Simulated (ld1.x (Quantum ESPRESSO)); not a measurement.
## PBE PAW dataset for Cf (Z = 98), scalar-relativistic all-electron reference.

Input for ld1.x (Quantum ESPRESSO) 7.5:

```
&input
   title='Cf', zed=98., rel=1, dft='PBE', iswitch=3,
   config='[Rn] 5f10 6d0 7s0 7p0',
   nld=4, rlderiv=3.60, eminld=-3.0, emaxld=5.0, deld=0.02
 /
 &inputp
   pseudotype=3, lpaw=.true., tm=.true., lloc=-2, rcloc=2.90,
   nlcc=.true., new_core_ps=.true.,
   which_augfun='BESSEL', rmatch_augfun=1.35,
   file_pseudopw='Cf.UPF', file_wfcaegen='ae.wfc', file_wfcncgen='nc.wfc', file_beta='beta', file_chi='chi', file_wfcusgen='us.wfc'
 /
8
7S  1  0   0.00   0.00  2.85  3.30  0.0
7S  1  0   0.00  -0.60  2.85  3.30  0.0
7P  2  1   0.00   0.00  2.55  3.15  0.0
7P  2  1   0.00   1.45  2.55  3.15  0.0
6D  3  2   0.00   0.00  2.10  2.70  0.0
6D  3  2   0.00  -0.65  2.10  2.70  0.0
5F  4  3  10.00   0.00  1.25  1.60  0.0
5F  4  3   0.00   0.25  1.25  1.60  0.0
 &test
   configts(1)='5f10 6d0 7s0 7p0'
 /
```

Command:

```bash
ld1.x < Cf.in > Cf.out
```

The program printed (shortened: banner, matrices, multipoles, cross overlaps and the repeated all-electron block are left out):

```
Program LD1 v.7.5
     --------------------------- All-electron run ----------------------------

     Cf
     scalar relativistic calculation

     atomic number is 98.00
     dft =PBE   lsd =0 sic =0 latt =0  beta=0.20 tr2=1.0E-14
     Exchange-correlation= PBE
                           (   1   4   3   4   0   0   0)
     mesh =1297 r(mesh) = 100.99111 a.u. xmin = -7.00 dx = 0.01250
     1 Ry =  13.60569312 eV, c = 137.03599908

     n l     nl                  e(Ry)          e(Ha)          e(eV)
     1 0     1S 1( 2.00)     -9984.8276     -4992.4138   -135850.5007
     2 0     2S 1( 2.00)     -1914.2971      -957.1485    -26045.3385
     2 1     2P 1( 6.00)     -1549.3670      -774.6835    -21080.2123
     3 0     3S 1( 2.00)      -493.6519      -246.8259     -6716.4758
     3 1     3P 1( 6.00)      -393.9562      -196.9781     -5360.0473
     4 0     4S 1( 2.00)      -131.0372       -65.5186     -1782.8516
     4 1     4P 1( 6.00)       -98.6012       -49.3006     -1341.5380
     3 2     3D 1(10.00)      -316.4982      -158.2491     -4306.1769
     5 0     5S 1( 2.00)       -30.6262       -15.3131      -416.6912
     5 1     5P 1( 6.00)       -20.3165       -10.1582      -276.4197
     4 2     4D 1(10.00)       -69.1088       -34.5544      -940.2727
     6 0     6S 1( 2.00)        -5.1951        -2.5975       -70.6823
     5 2     5D 1(10.00)       -10.3402        -5.1701      -140.6853
     4 3     4F 1(14.00)       -38.9036       -19.4518      -529.3103
     6 1     6P 1( 6.00)        -2.8260        -1.4130       -38.4500
     5 3     5F 1(10.00)        -1.3474        -0.6737       -18.3329
     6 2     6D 1( 0.00)        -0.9638        -0.4819       -13.1137
     7 0     7S 1( 0.00)        -1.1304        -0.5652       -15.3801
     7 1     7P 1( 0.00)        -0.7298        -0.3649        -9.9299

     final scf error:  8.7E-15 reached in  40 iterations

     Etot =  -65890.101705 Ry,  -32945.050853 Ha, -896480.503644 eV

     Ekin =   80036.796922 Ry,   40018.398461 Ha, 1088956.097472 eV
     Encl = -169057.598928 Ry,  -84528.799464 Ha,-2300145.811121 eV
     Eh   =   24190.672017 Ry,   12095.336009 Ha,  329130.859907 eV
     Exc  =   -1059.971717 Ry,    -529.985859 Ha,  -14421.649902 eV

     normalization and overlap integrals

     s(1S/1S) =  1.000000  <r> =   0.0124  <r2> =    0.0002  r(max) =   0.0072
     s(2S/2S) =  1.000000  <r> =   0.0519  <r2> =    0.0032  r(max) =   0.0435
     s(2P/2P) =  1.000000  <r> =   0.0494  <r2> =    0.0030  r(max) =   0.0379
     s(3S/3S) =  1.000000  <r> =   0.1341  <r2> =    0.0206  r(max) =   0.1243
     s(3P/3P) =  1.000000  <r> =   0.1401  <r2> =    0.0228  r(max) =   0.1291
     s(4S/4S) =  1.000000  <r> =   0.2886  <r2> =    0.0939  r(max) =   0.2767
     s(4P/4P) =  1.000000  <r> =   0.3140  <r2> =    0.1119  r(max) =   0.2982
     s(3D/3D) =  1.000000  <r> =   0.1278  <r2> =    0.0191  r(max) =   0.1057
     s(5S/5S) =  1.000000  <r> =   0.5888  <r2> =    0.3874  r(max) =   0.5641
     s(5P/5P) =  1.000000  <r> =   0.6671  <r2> =    0.4994  r(max) =   0.6313
     s(4D/4D) =  1.000000  <r> =   0.3247  <r2> =    0.1211  r(max) =   0.3020
     s(6S/6S) =  1.000000  <r> =   1.3008  <r2> =    1.8918  r(max) =   1.1794
     s(5D/5D) =  1.000000  <r> =   0.7734  <r2> =    0.6792  r(max) =   0.7065
     s(4F/4F) =  1.000000  <r> =   0.3156  <r2> =    0.1159  r(max) =   0.2567
     s(6P/6P) =  1.000000  <r> =   1.6453  <r2> =    3.0505  r(max) =   1.4406
     s(5F/5F) =  1.000000  <r> =   1.1813  <r2> =    1.7304  r(max) =   0.8737
     s(6D/6D) =  1.000000  <r> =   2.6862  <r2> =    8.3427  r(max) =   2.1491
     s(7S/7S) =  1.000000  <r> =   3.2978  <r2> =   12.1095  r(max) =   2.9744
     s(7P/7P) =  1.000000  <r> =   4.3077  <r2> =   20.6892  r(max) =   3.9159

     ------------------------ End of All-electron run ------------------------

     --------------------- Generating PAW atomic setup --------------------

      Generating local potential from pseudized AE potential:
      Matching radius rcloc =   2.9000
      Enforcing V''(0)=0 (lloc=-2)

      Local pseudo, rcloc= 2.901 Estimated cut-off energy=     3.81 Ry

      Computing core charge for nlcc:

       r > 0.92 : true rho core
      Core charge pseudized with two Bessel functions
      Integrated core pseudo-charge :  36.79
      Wfc-us  7S rcutus= 3.287  Estimated cut-off energy=     4.32 Ry
      Wfc-us  7S rcutus= 3.287  Estimated cut-off energy=     5.30 Ry
      Wfc-us  7P rcutus= 3.127  Estimated cut-off energy=     7.03 Ry
      Wfc-us  7P rcutus= 3.127  Estimated cut-off energy=    10.31 Ry
      Wfc-us  6D rcutus= 2.691  Estimated cut-off energy=    15.71 Ry
      Wfc-us  6D rcutus= 2.691  Estimated cut-off energy=    16.63 Ry
      Wfc-us  5F rcutus= 1.592  Estimated cut-off energy=    62.78 Ry
      Wfc-us  5F rcutus= 1.592  Estimated cut-off energy=    89.60 Ry

     Required augmentation: BESSEL   radius:    1.350000
     Suggested rho cutoff for augmentation:  84.42 Ry

     Estimated PAW energy =-1121.713692 Ryd

     ------------------- End of pseudopotential generation -------------------

     Computing logarithmic derivative in   3.61034

       Warning: n=2, l=1 expected 0 nodes, found 1
       Setting wfc to zero for this iteration
       (This warning will only be printed once per wavefunction)

     Computing logarithmic derivative in   3.61034
     Computing the partial wave expansion
     R is outside the sphere for l=    0 j= 0.00
     R is outside the sphere for l=    0 j= 0.00
     R is outside the sphere for l=    1 j= 0.00
     R is outside the sphere for l=    1 j= 0.00
     R is outside the sphere for l=    2 j= 0.00
     R is outside the sphere for l=    2 j= 0.00
     R is outside the sphere for l=    3 j= 0.00
     R is outside the sphere for l=    3 j= 0.00

     ---------------------- Testing the pseudopotential ----------------------

     Cf
     scalar relativistic calculation

     atomic number is 98.00   valence charge is 12.00
     dft = SLA  PW   PBX  PBC   lsd =0 sic =0 latt =0  beta=0.20 tr2=1.0E-14
     mesh =1297 r(mesh) = 100.99111 xmin = -7.00 dx = 0.01250

     n l     nl             e AE (Ry)        e PS (Ry)    De AE-PS (Ry)
     4 3     5F   1(10.00)       -1.34745       -1.34745        0.00000
     3 2     6D   1( 0.00)       -0.96384       -0.96384        0.00000
     1 0     7S   1( 0.00)       -1.13041       -1.13042        0.00000
     2 1     7P   1( 0.00)       -0.72983       -0.74409        0.01426  !

     eps = 9.5E-16  iter =  3

     Etot =  -65890.101705 Ry,  -32945.050853 Ha, -896480.503644 eV
     Etotps = -1121.713692 Ry,    -560.856846 Ha,  -15261.692267 eV

     Ekin =     340.665293 Ry,     170.332647 Ha,    4634.987436 eV
     Encl =    -480.103732 Ry,    -240.051866 Ha,   -6532.144045 eV
     Ehrt =      77.696462 Ry,      38.848231 Ha,    1057.114218 eV
     Ecxc =   -1059.971715 Ry,    -529.985858 Ha,  -14421.649876 eV
     (Ecc =    -107.229439 Ry,     -53.614719 Ha,   -1458.930836 eV)

     ---------------------- End of pseudopotential test ----------------------
```

Note: ghost state, extra bound levels that the all-electron valence spectrum of the same l lacks: p at -10.1 eV. A true bound ghost makes a file unfit for plane-wave use.

Generation and configuration tests took about 1.4 s on one core of a shared server CPU.

Transferability test of the new file with ld1.x, input:

```
&input
   title='Cf', zed=98., rel=1, dft='PBE', iswitch=2,
   config='[Rn] 5f10 6d0 7s0 7p0'
 /
 &test
   file_pseudo='Cf.UPF', nconf=8,
   configts(1)='5f10 6d0 7s0 7p0',
   configts(2)='5f10 6d0 7s2 7p0',
   configts(3)='5f10 6d0 7s1 7p0',
   configts(4)='5f9 6d0 7s0 7p0',
   configts(5)='5f11 6d0 7s0 7p0',
   configts(6)='5f9 6d1 7s2 7p0',
   configts(7)='5f10 6d0 7s1.5 7p0',
   configts(8)='5f10 6d1 7s1 7p0'
 /
```

```bash
ld1.x < Cf.test.in > Cf.test.out
```

Pseudopotential blocks of its output, shortened (energy terms left out; the distinct warnings before each block abridged to one line each):

```
     Warning: n=2, l=1 expected 0 nodes, found 1
     ---------------------- Testing the pseudopotential ----------------------

     n l     nl             e AE (Ry)        e PS (Ry)    De AE-PS (Ry)
     4 3     5F   1(10.00)       -1.34745       -1.34745        0.00000
     3 2     6D   1( 0.00)       -0.96384       -0.96384        0.00000
     1 0     7S   1( 0.00)       -1.13041       -1.13042        0.00000
     2 1     7P   1( 0.00)       -0.72983       -0.74409        0.01426  !

     eps = 9.5E-16  iter =  3

     Etot =  -65890.101705 Ry,  -32945.050853 Ha, -896480.503644 eV
     Etotps = -1121.713692 Ry,    -560.856846 Ha,  -15261.692267 eV

     ---------------------- End of pseudopotential test ----------------------
```

The test run then stopped with an error in new_paw_hamiltonian: “negative rho”.
